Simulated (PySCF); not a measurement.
This PySCF input asks for the NMR shieldings of SMILES C1[C@H](OC(C)=O)[O][GeH2][O]1, C₄H₈GeO₄; the geometry comes from GFN2-xTB.

```python
import basis_set_exchange as bse
import numpy as np
from pyscf import gto, dft
from pyscf.prop import nmr

atoms = """
C     2.558787    1.118920    0.546319
C     1.672491    0.108774   -0.127405
O     2.050536   -0.864169   -0.721403
O     0.376524    0.425433    0.020315
C    -0.591492   -0.441422   -0.572666
C    -0.944831   -1.531674    0.446811
O    -1.786011   -0.945191    1.417343
Ge   -2.459221    0.578941    0.799668
O    -1.707880    0.321326   -0.809111
H     3.036101    0.648932    1.403892
H     3.339771    1.426033   -0.144644
H     1.977710    1.975104    0.872371
H    -0.194265   -0.853259   -1.506810
H    -0.042389   -1.908650    0.931311
H    -1.461126   -2.351666   -0.058853
H    -1.886269    1.758162    1.535664
H    -3.945435    0.546434    0.606750
"""
names = dict.fromkeys(["C", "O", "Ge", "H"], "pcSseg-1")
basis = {el: gto.basis.parse(bse.get_basis(n, elements=[el], fmt="nwchem")) for el, n in names.items()}
mol = gto.M(atom=atoms, basis=basis, charge=0, verbose=0)
mf = dft.RKS(mol, xc="PBE0")
mf.grids.level = 2
mf.grids.alignment = dft.numint.BLKSIZE   # the property module wants whole blocks of grid points
mf.conv_tol = 1e-9
mf.kernel()

calc = nmr.RKS(mf)   # GIAO
C = mf.mo_coeff
Co = C[:, mf.mo_occ > 0]
resp = mf.gen_response(singlet=True, hermi=2)
def vind(x):   # induced exchange potential for any number of trial vectors
    d = np.einsum("pi,xij,qj->xpq", C, 2 * x.reshape(-1, C.shape[1], Co.shape[1]), Co, optimize=True)
    return np.einsum("xpq,pi,qj->xij", resp(d - d.transpose(0, 2, 1)), C, Co, optimize=True).ravel()
mo1, _ = nmr.rhf.solve_mo1(calc, with_cphf=vind)
sigma = calc.kernel(mo1)
for i, s in enumerate(sigma):   # ppm
    w = np.linalg.eigvalsh((s + s.T) / 2)
    print("%2d %-2s iso %8.1f  s11 %8.1f  s22 %8.1f  s33 %8.1f" % (i, mol.atom_pure_symbol(i), w.mean(), *w))
```

Q: What are the results?

A: 
```
 0 C  iso    164.3  s11    144.4  s22    155.4  s33    193.0
 1 C  iso     11.9  s11    -89.5  s22     53.2  s33     72.2
 2 O  iso   -108.2  s11   -392.2  s22   -237.2  s33    304.6
 3 O  iso     70.0  s11    -94.9  s22    114.8  s33    190.1
 4 C  iso     87.3  s11     64.8  s22     88.8  s33    108.1
 5 C  iso    112.1  s11     93.1  s22    104.0  s33    139.1
 6 O  iso    327.0  s11    267.5  s22    330.7  s33    382.8
 7 Ge iso   1269.2  s11   1212.1  s22   1234.7  s33   1360.8
 8 O  iso    253.6  s11    192.6  s22    274.4  s33    293.9
 9 H  iso     29.5  s11     26.6  s22     27.2  s33     34.6
10 H  iso     29.6  s11     26.2  s22     27.3  s33     35.3
11 H  iso     29.7  s11     24.9  s22     30.8  s33     33.5
12 H  iso     25.2  s11     21.1  s22     25.6  s33     29.0
13 H  iso     27.5  s11     23.3  s22     27.0  s33     32.2
14 H  iso     27.9  s11     22.5  s22     26.2  s33     34.9
15 H  iso     25.8  s11     18.9  s22     20.8  s33     37.8
16 H  iso     26.0  s11     19.5  s22     19.7  s33     38.8
```

These numbers come from an equivalent density-fitted implementation of the same equations, which agrees with the script to about 0.01 ppm for H and up to a few tenths of a ppm for heavy atoms, so last digits may differ.

Relativistic effects, spin–orbit coupling among them, are left out; they matter for Ge and for the light atoms bonded to it.

Size and cost of the density-fitted run: 217 basis functions, 82 s wall time on 1 thread of an Arm Neoverse N1, shared host; peak memory 0.97 GiB.
